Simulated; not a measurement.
Reactions of `C[BH][ZnH]`.

Program: an electronic-structure code. Geometries: PBE0-D4/def2-TZVP. ΔE: electronic, gas phase. CCSD(T)/CBS adds triple-zeta CCSD(T) − MP2 to the extrapolated MP2 energy (def2 sets, frozen cores). This one scheme is used for every species. DFT in def2-TZVPP. For Ga, Se outer-core shells are correlated without core-valence functions, which leaves a few kJ/mol of doubt a bond. Scalar relativity is left out up to krypton. Each species was taken in one conformer, which may not be the lowest.

```
                                                 reaction  CCSD(T)/CBS(def2) (eV)
`C[BH][ZnH]` + `C#CN[SiH3]` → `C#C[BH][ZnH]` + `CN[SiH3]`                       ?
    `C[BH][ZnH]` + `[SH][GaH2]` → `[ZnH][S][GaH2]` + `BC`                   -1.46
          `C[BH][ZnH]` + `C=[Se]` → `CBC=[Se]` + `[ZnH2]`                   -0.60
      `C[BH][ZnH]` + `S=C=CCl` → `CBC(Cl)=C=S` + `[ZnH2]`                   -1.05
  `C[BH][ZnH]` + `COB[SiH3]` → `CO[BH][ZnH]` + `CB[SiH3]`                   -0.02
```

Q: Fill in the missing values. (An estimate is asked.)

A: the program gave: `C[BH][ZnH]` + `C#CN[SiH3]` → `C#C[BH][ZnH]` + `CN[SiH3]`: -0.34 eV.

Largest T1 diagnostic: 0.018, for `CBC=[Se]`.

Wall-clock times of runs on species here (3 to 11 atoms): PBE0-D4/def2-TZVPP single point (15 runs), 0.55 to 6.5 s each; PBE0-D4/def2-TZVP vibrational analysis (14 runs), 9 s to 3.2 min each. They ran on 2 to 4 threads of various AMD EPYC, Arm Neoverse and Intel Xeon processors (where recorded). Some hosts were shared, so the times are rough. The program was a development build.
